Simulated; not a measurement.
Values are calculated unless marked as measured or tabulated.
The uranium ion U13+ is in [Xe] 4f14 5d10 6s1. Code: a radial shooting solver on a logarithmic mesh with Libxc functionals. Model: scalar-relativistic Kohn-Sham, PBE, spin-polarised, spherical densities, finite nucleus; Fermi nuclear charge, rms radius of each element as measured or else 0.836 A^(1/3) + 0.57 fm. Open shells are filled with parallel spins first. One electron is removed from 6s, 5d, 5s, 5p in turn, with full relaxation. Which removal costs least, and what does each cost?

Answer. 6s 231.90 eV; 5d 306.58 eV; 5p 419.52 eV; 5s 524.98 eV. The 6s electron leaves first.

Cost: 5 timed runs behind this needed 0.36 to 0.37 s of wall time each (median 0.37 s), on one thread (processor not recorded).
